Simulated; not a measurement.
A set of 12 reactions (ligand exchange), with CCSD(T)/CBS values in kJ/mol:

| reaction | ΔE |
| --- | --- |
| `[NH2][Zn][O]CF` + H₂S → `[NH2][Zn][SH]` + `OCF` | -43.5 |
| `F[SiH](Cl)O[SiH3]` + `BCS` → `BCS[SiH](F)Cl` + `O[SiH3]` | 44.5 |
| `[CH3][In]([Cl])[Cl]` + `CNC` → `C[N](C)[In]([Cl])[Cl]` + CH₄ | -22.7 |
| `O=C=[N][Hf]([F])([F])[F]` + CH₃SH → `C[S][Hf]([F])([F])[F]` + `N=C=O` | 47.3 |
| `BN(C=C)[SiH2][SiH3]` + CH₃OH → `CO[SiH2][SiH3]` + `BNC=C` | -51.7 |
| `FCOB[SiH3]` + `CNC` → `CN(C)B[SiH3]` + `OCF` | -37.5 |
| `BCS` + `CN[SiH3]` → `BN(C)[SiH3]` + CH₃SH | -149.5 |
| `BN[SiH](C)C` + HI → `C[SiH](C)I` + `BN` | -52.3 |
| `BN(C)[SiH2]Cl` + `CC=N` → `C/C=N\[SiH2]Cl` + `BNC` | 3.0 |
| `C[SiH2]C1[SiH2][SiH2]1` + `C[SeH]` → `C[SiH2][Se]C` + `C1[SiH2][SiH2]1` | -80.2 |
| `CBBO` + CH₃OH → `COBO` + `BC` | -170.0 |
| `[OH][Al]([F])[O][SiH3]` + H₂S → `[OH][Al]([F])[SH]` + `O[SiH3]` | 46.3 |

Computed with an electronic-structure code on PBE0-D4/def2-TZVP structures; ΔE is electronic, products minus reactants. CCSD(T)/CBS adds triple-zeta CCSD(T) − MP2 to the extrapolated MP2 energy (def2 sets, frozen cores). This one scheme is used for every species. Functionals use def2-TZVPP. B3LYP here is the variant with VWN-RPA as its local correlation; programs differ in this. Elements past krypton have def2 core potentials. For Hf, I, In, Se outer-core shells are correlated without core-valence functions, which leaves a few kJ/mol of doubt a bond. Scalar relativity is left out up to krypton. One conformer a species, not always the lowest. Close contacts that the SMILES don't draw, and that count in the energies: S···B 2.11 Å in `BCS[SiH](F)Cl`; H···Hf 2.70 Å in `C[S][Hf]([F])([F])[F]`; H···Si 1.62 Å in `C[SiH2]C1[SiH2][SiH2]1`.

(1) Give the mean, mean absolute and largest difference (level minus CCSD(T)/CBS, kJ/mol) for: PBE-D4, B3LYP-D4, ωB97M-V, B2PLYP, PBE, r2SCAN, PBE0, HF/def2-TZVPP, MP2/def2-TZVPP, CCSD/def2-TZVPP, HF/def2-QZVPP, MP2/def2-QZVPP, SCS-MP2/def2-QZVPP, HF/CBS(def2). (An estimate is asked.)

The largest T1 diagnostic in the set is 0.018, for `N=C=O` (customary mark 0.02).

CCSD(T)/CBS is a level of theory with its own doubt, and the functionals carry their triple-zeta basis error, so these figures describe this set and don't rank the functionals.

## Answers

(1) The program gave:
```tsv
level	mean	mean absolute	largest
PBE-D4	-4.7	8.9	-31.0
B3LYP-D4	0.9	4.1	-10.4
ωB97M-V	1.3	3.8	10.7
B2PLYP	0.2	5.3	-12.8
PBE	-4.9	9.8	-25.1
r2SCAN	-3.2	5.3	-10.3
PBE0	-3.2	7.9	16.5
HF/def2-TZVPP	7.7	19.4	68.6
MP2/def2-TZVPP	-1.6	2.8	-9.0
CCSD/def2-TZVPP	4.3	5.6	15.5
HF/def2-QZVPP	8.5	19.9	71.7
MP2/def2-QZVPP	-2.6	3.1	-9.4
SCS-MP2/def2-QZVPP	0.7	3.2	7.9
HF/CBS(def2)	8.6	20.0	72.1
```

Wall times of runs on species here (2 to 16 atoms): PBE-D4/def2-TZVPP single point (41 runs), 0.2 to 13 s each on 2 to 4 threads, plus one NVIDIA H100 GPU for 3 of the runs; B97M-V/def2-TZVPP single point (38 runs), 0.55 to 18 s each on 2 to 4 threads, plus one NVIDIA H100 GPU for 2 of the runs; MP2/def2-QZVPP single point (31 runs), 4.2 to 41 s each on 2 to 4 threads, plus one NVIDIA H100 GPU for 4 of the runs; PBE0-D4/def2-TZVP vibrational analysis (37 runs), 1.7 s to 4.4 min each on 2 to 4 threads, plus one NVIDIA H100 GPU for 3 of the runs. They ran on various AMD EPYC, Arm Neoverse and Intel Xeon processors (where recorded). Some hosts and some GPUs were shared with other jobs. The program was a development build.
